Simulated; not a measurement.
A nudged elastic band was laid between two geometries of C2H6ClIn + H2 (12 atoms, charge 0, multiplicity 1).

The calculation used RKS BHLYP-D4/def2-SVP.

| Item | Value |
| --- | --- |
| movable images | 7 |
| climbing image | yes |
| spring | 5.0 eV/Å² |
| optimiser | quadratic models (default) |
| start path | through a guess of the saddle point |
| force threshold | 0.05 eV/Å |
| iteration limit | 60 |
| end points | relaxed |

Image 0:

```xyz
12
Properties=species:S:1:pos:R:3
In 0.236 0.117 0.410
C -0.022 0.455 2.516
H -0.930 -0.050 2.849
H 0.833 0.089 3.087
H -0.132 1.527 2.698
C 1.868 -0.056 -0.979
H 1.874 -1.070 -1.387
H 1.716 0.644 -1.803
H 2.828 0.145 -0.502
Cl -1.866 -0.054 -0.721
H -0.554 -2.521 0.445
H 0.079 -2.694 0.819
```

Image 8:

```xyz
12
Properties=species:S:1:pos:R:3
In -0.167 -0.890 -0.581
C 0.106 -0.172 2.571
H -0.199 -0.106 3.617
H 1.135 0.177 2.469
H -0.563 0.451 1.974
C 1.815 -0.134 -0.916
H 2.569 -0.915 -0.809
H 1.870 0.287 -1.923
H 2.013 0.666 -0.198
Cl -1.819 0.822 -0.720
H -0.867 -2.432 -0.318
H 0.038 -1.221 2.268
```

**Question.** What changes between the two ends?

**Answer.** Bonds broken: In1–C2, H11–H12. Bonds formed: In1–H11, C2–H12. C2H6ClIn + H2 becomes CH4 + CH4ClIn.

**Question.** What energy profile does the band end with?

**Answer.** The run converged. The highest image is number 4 of 0 to 8, 45.0 kcal/mol above the first end and 59.3 kcal/mol above the last; the last end lies 14.3 kcal/mol below the first. Neighbouring images differ by up to 1.8 eV, so the band resolves the path poorly. A vibrational analysis at the climbing image gives one clearly imaginary mode, 1793i cm⁻¹: a first-order saddle point. The orbitals stay closed-shell, which can raise the energy where a bond breaks towards radicals; this wasn't checked here.

```tsv
image	path coordinate (Å)	energy (kcal/mol)	In1–C2 (Å)	H11–H12 (Å)	In1–H11 (Å)
0	0.00	0.0	2.15	0.75	2.75
1	0.96	0.0	2.15	0.75	2.79
2	1.91	0.6	2.15	0.75	2.82
3	2.87	7.1	2.17	0.76	2.49
4	3.82	45.0	2.40	1.07	1.97
5	4.50	2.6	2.75	1.70	1.76
6	5.17	-11.2	3.10	2.22	1.72
7	5.85	-14.0	3.26	2.73	1.71
8	6.53	-14.3	3.25	3.00	1.71
```

**Question.** What is the geometry of the highest image?

**Answer.** 
```xyz
12
Properties=species:S:1:pos:R:3:forces:R:3
In 0.023 -0.256 -0.043 0.01 0.00 0.00
C -0.014 -0.118 2.351 -0.01 0.00 0.00
H -0.441 -0.815 3.083 0.00 0.00 0.00
H 1.027 0.059 2.634 0.00 0.00 0.00
H -0.595 0.805 2.436 0.00 0.00 0.00
C 1.940 -0.154 -0.986 -0.01 0.00 0.01
H 2.551 -0.996 -0.663 0.00 0.00 0.00
H 1.811 -0.186 -2.069 0.00 0.00 0.00
H 2.427 0.781 -0.706 0.00 0.00 -0.01
Cl -1.988 0.739 -0.757 0.00 0.00 0.00
H -0.479 -2.018 0.685 -0.02 0.00 0.00
H -0.332 -1.309 1.469 0.02 0.00 0.00
```

Time of the run: 6.4 min on 4 threads of Arm Neoverse V1, on a shared host, peak memory 0.28 GiB.
